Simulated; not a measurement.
An input meant for (AgCl)2 ring (Ag2Cl2) (charge 0, singlet; atoms displaced at random, 0.03 Å in each coordinate).

```yaml
crystal:
  periodic: [true, true, true]
  atoms:
    - {symbol: Ag, position_ang: [-1.340409, 0.097802, -0.549929]}
    - {symbol: Cl, position_ang: [-0.836162, 0.022854, 1.894661]}
    - {symbol: Ag, position_ang: [1.301351, -0.114483, 0.555623]}
    - {symbol: Cl, position_ang: [0.828508, 0.041729, -1.926814]}
basis:
  gaussian: {orbitals: def2-mTZVPP, nuclear_model: gaussian}
magnetization: {spin_polarized: true, initial_magnetization: 0}
hamiltonian: {xc: {name: BLYP}, dispersion: d4, pseudopotentials: {relativity: none}}
scf: {omitted_lower_state_checks: [starts]}
output: {forces: true}
```

```sh
$ dft run in.yaml --threads 4 --pin off --events-out ev --progress --plain --max-ram 3916MiB
```

(1) Predict how the program answers.

Results:

(1) The input was rejected before any iteration. The species is marked periodic without a cell.
```
Error: YAML parse error: error: line 2 column 3: crystal: missing field `lattice` (a structure is typed as `lattice` and `atoms`, a molecule's as `atoms` in Å alone, or read from a run's directory, `checkpoint`)
 --> <input>:2:3
1 | crystal:
2 |   periodic: [true, true, true]
3 |   atoms:
4 |     - {symbol: Ag, position_ang: [-1.340409, 0.097802, -0.549929]}
```

Cost: the run behind this (4 atoms in its input) lasted 0.05 s of wall time on 4 threads of Intel Xeon Platinum 8375C. The host was shared with other jobs. The program was a development build.
